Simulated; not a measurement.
Reactions of `[CH3][GeH]([F])[InH2]`.

Gas-phase electronic energies from the program, PBE0-D4/def2-TZVP geometries. CCSD(T)/CBS adds triple-zeta CCSD(T) − MP2 to the extrapolated MP2 energy (def2 sets, frozen cores). This one scheme is used for every species. DFT in def2-TZVPP. B3LYP here is the variant with VWN-RPA as its local correlation; programs differ in this. def2 core potentials past Kr. For Br, Ge, In outer-core shells are correlated without core-valence functions, which leaves a few kJ/mol of doubt a bond. Scalar relativity is left out up to krypton. Each species was taken in one conformer, which may not be the lowest. Close contacts that the SMILES don't draw, and that count in the energies: In···O 2.42 Å in `O[Si](O)(O)[O][InH2]`.

```tsv
reaction	B3LYP-D4 (kJ/mol)	r2SCAN-D4 (kJ/mol)	CCSD(T)/CBS(def2) (kJ/mol)
`[CH3][GeH]([F])[InH2]` → `[CH3][GeH]` + `[F][InH2]`	181	203	190
`[CH3][GeH]([F])[InH2]` → `[CH3][In]([F])[GeH3]`	-28	-31	-37
`[CH3][GeH]([F])[InH2]` + `BC(=C)O` → `BC(=C)[O][InH2]` + `[CH3][GeH2][F]`	4	2	-3
`[CH3][GeH]([F])[InH2]` + `F[SiH2]N([SiH3])[SiH3]` → `[SiH3][N]([SiH3])[InH2]` + `[CH3][GeH]([F])[SiH2]F`	83	79	74
`[CH3][GeH]([F])[InH2]` + `BO[Si](O)(O)O` → `O[Si](O)(O)[O][InH2]` + `[BH2][GeH]([CH3])[F]`	119	105	94
`[CH3][GeH]([F])[InH2]` + H₂ → `[F][GeH2][InH2]` + CH₄	-35	-33	-29
`[CH3][GeH]([F])[InH2]` + H₂ → `[CH3][GeH2][F]` + `[InH3]`	28	27	29
`[CH3][GeH]([F])[InH2]` + `CCC(C)(C)C(C)C` → `[F][GeH2][InH2]` + `CCC(C)(C)C(C)(C)C`	47	44	43
`[CH3][GeH]([F])[InH2]` + HBr → `[CH3][GeH]([F])[Br]` + `[InH3]`	-46	-51	-45
`[CH3][GeH]([F])[InH2]` + `C=[N][GeH3]` → `C=[N][InH2]` + `[CH3][GeH]([F])[GeH3]`	18	14	14
```

Largest T1 diagnostic: 0.017, for `BC(=C)[O][InH2]`.

Wall times of runs on species here (2 to 29 atoms): PBE0-D4/def2-TZVPP single point (24 runs), 0.05 to 15 s each on 2 to 6 threads, plus one NVIDIA H100 GPU for 2 of the runs; PBE0-D4/def2-TZVP vibrational analysis (19 runs), 0.15 s to 6.5 min each on 2 to 4 threads. They ran on various AMD EPYC, Arm Neoverse and Intel Xeon processors (where recorded). Some hosts and some GPUs were shared with other jobs. The program was a development build.
